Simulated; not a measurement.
Results of a calculation; reference values are marked as such.
Problem. The mean radii <r> (bohr) of the occupied orbitals of an atom or ion are listed with their occupations. Level of theory: scalar-relativistic Kohn-Sham, PBEsol, spin-unpolarised, spherical densities, finite nucleus; Fermi nuclear charge, rms radius of each element as measured or else 0.836 A^(1/3) + 0.57 fm (a radial shooting solver on a logarithmic mesh with Libxc functionals).

orbital  occ.      <r>
1s          2  0.01323
2s          2  0.05551
2p          6  0.05200
3s          2   0.1432
3p          6   0.1479
3d         10   0.1347
4s          2   0.3095
4p          6   0.3341
4d         10   0.3463
4f         14   0.3405
5s          2   0.6395
5p          6   0.7212
5d         10   0.8449
6s          2    1.431
6p          6    1.816
5f          8    2.667

Name the element and its charge.

Solution. Z = 94, plutonium, charge 0: Pu in [Rn] 5f8. The 1s radius gives Z: for a bare nucleus <r> = (2 gamma + 1)/(2Z) with gamma = sqrt(1 - (Z/c)^2), 0.01306 bohr for Z = 94, and screening makes it slightly larger (0.01323 here). The occupations add up to 94, and the charge is Z minus that.

Time and hardware: the calculation behind this took 1.4 s of wall time on one thread (processor not recorded).
